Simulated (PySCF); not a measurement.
# A series of derivatives of trichloro(2-chloroethyl)silane

Parent skeleton `[Cl:1][CH2:2][CH2:3][Si:4]([Cl:5])([Cl:6])[Cl:7]`; one hydrogen on atom 3 is replaced by X. Hydrogens on one atom are averaged.

- geometry from GFN2-xTB
- shieldings: GIAO PBE0/pcSseg-1
- run in PySCF
- rapidly exchanging positions averaged, non-relativistic, single conformer, no solvent model

Chemical shifts δ = σref − σ; 35Cl vs HCl; 13C and 29Si and 1H against TMS, all at this level.

Parent (X = H): Cl1 129.3, C2 45.4, C3 37.2, Si4 24.6, Cl5/Cl6/Cl7 128.2, H(C2) 3.60, H(C3) 1.70 ppm. Effects are Δδ = δ(X) − δ(H), positive for deshielding.

Question: Give Δδ (ppm) for X = allyl, CH3, OSiH3, CH2OCH3, CHCl2, OCH3, F, COCH3.

Answer: 
```
      X                            SMILES    Cl1    C2     C3    Si4  Cl5/Cl6/Cl7  H(C2)  H(C3)
  allyl      C=CC[C@H](CCl)[Si](Cl)(Cl)Cl  -38.9  +3.1   +9.8   +1.7         +6.0  +0.18  -0.04
    CH3         C[C@H](CCl)[Si](Cl)(Cl)Cl  -38.8  +6.8   +4.2   +3.3        -12.4  +0.00  -0.22
  OSiH3  [SiH3]O[C@@H](CCl)[Si](Cl)(Cl)Cl  -73.4  +1.6  +38.8   -2.5        -10.7  +0.17  +1.70
CH2OCH3       COC[C@H](CCl)[Si](Cl)(Cl)Cl  -33.2  +3.2  +12.7   -3.6         +0.1  +0.19  -0.09
  CHCl2   ClC[C@H](C(Cl)Cl)[Si](Cl)(Cl)Cl  -49.6  +0.4  +19.2   -2.6         +8.1  +0.70  +0.40
   OCH3       CO[C@@H](CCl)[Si](Cl)(Cl)Cl  -75.6  +0.1  +46.8   -2.0         -5.2  +0.17  +1.36
      F        F[C@@H](CCl)[Si](Cl)(Cl)Cl  -19.4  +6.3  +62.4  -10.1        -14.1  +0.26  +3.06
  COCH3    CC(=O)[C@H](CCl)[Si](Cl)(Cl)Cl  -11.8  +3.1  +24.7   -7.7         +0.1  +0.31  +1.28
```

Question: Which position responds most, and to which substituents?

Answer: Cl1: from -75.6 ppm with OCH3 to -11.8 ppm with COCH3.

Cost: 9 timed runs behind this (PBE0/pcSseg-1 NMR shielding; inputs of 11 to 18 atoms) took 48 s to 2 min of wall time each (median 82 s), on one thread of Arm Neoverse N1 or Arm Neoverse V1. The hosts were shared, so the times are rough.
